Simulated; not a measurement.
Reactions of `O=C=NB(F)Cl`.

Gas-phase electronic energies from the program, PBE0-D4/def2-TZVP geometries. CCSD(T)/CBS adds triple-zeta CCSD(T) − MP2 to the extrapolated MP2 energy (def2 sets, frozen cores). This one scheme is used for every species, atoms too. DFT in def2-TZVPP. Open shells (•) are unrestricted, without spin–orbit coupling. Spin–orbit coupling would lower the free atoms: a little for B, C, Cl, F, O. Elements past krypton have def2 core potentials. Bonds to Ge, In, Ti are less sure, by a few kJ/mol each and by 10 to 20 or more in all where they break to atoms, as the def2 sets lack core-valence functions. Scalar relativity is left out up to krypton. One conformer a species, not always the lowest.

| reaction | CCSD(T)/CBS(def2) (kJ/mol) |
| --- | --- |
| `O=C=NB(F)Cl` + H₂S → `FB(S)Cl` + `N=C=O` | ? |
| `O=C=NB(F)Cl` + `C[CH2][GeH]` → `O=C=NBF` + `C[CH2][Ge][Cl]` | -63 |
| `O=C=NB(F)Cl` + HCl → `O=C=NB(Cl)Cl` + H–F | 55 |
| `O=C=NB(F)Cl` + `C=N` → `C=NB(F)Cl` + `N=C=O` | 29 |
| `O=C=NB(F)Cl` + `[OH][Ti]([OH])([F])[Cl]` → `O=C=NB(Cl)Cl` + `[OH][Ti]([OH])([F])[F]` | 47 |
| `O=C=NB(F)Cl` + CH₄ → `CB(Cl)N=C=O` + H–F | ? |
| `O=C=NB(F)Cl` → B• + C• + Cl• + F• + N• + O• | 2930 |
| `O=C=NB(F)Cl` + `CC(C)N` → `CC(C)NB(F)Cl` + `N=C=O` | ? |
| `O=C=NB(F)Cl` + H₂ → `O=C=NBF` + HCl | 57 |
| `O=C=NB(F)Cl` + `C[S][In]([Cl])[Cl]` → `CSB(F)Cl` + `O=C=[N][In]([Cl])[Cl]` | 60 |

Q: Fill in the missing values. (An estimate is asked.)

A: The calculation gave: `O=C=NB(F)Cl` + H₂S → `FB(S)Cl` + `N=C=O`: +33.6 kJ/mol; `O=C=NB(F)Cl` + CH₄ → `CB(Cl)N=C=O` + H–F: +124.0 kJ/mol; `O=C=NB(F)Cl` + `CC(C)N` → `CC(C)NB(F)Cl` + `N=C=O`: -30.7 kJ/mol.

Largest T1 diagnostic: 0.024, for `[OH][Ti]([OH])([F])[Cl]`.

Wall-clock times of runs on species here (2 to 15 atoms): PBE0-D4/def2-TZVPP single point (22 runs), 0.05 to 5.5 s each on 2 to 4 threads, plus one NVIDIA H100 GPU for one of the runs; PBE0-D4/def2-TZVP vibrational analysis (21 runs), 0.15 s to 3.5 min each on 2 to 4 threads, plus one NVIDIA H100 GPU for one of the runs. They ran on various AMD EPYC and Arm Neoverse processors (where recorded). Some hosts and some GPUs were shared with other jobs. The program was a development build.
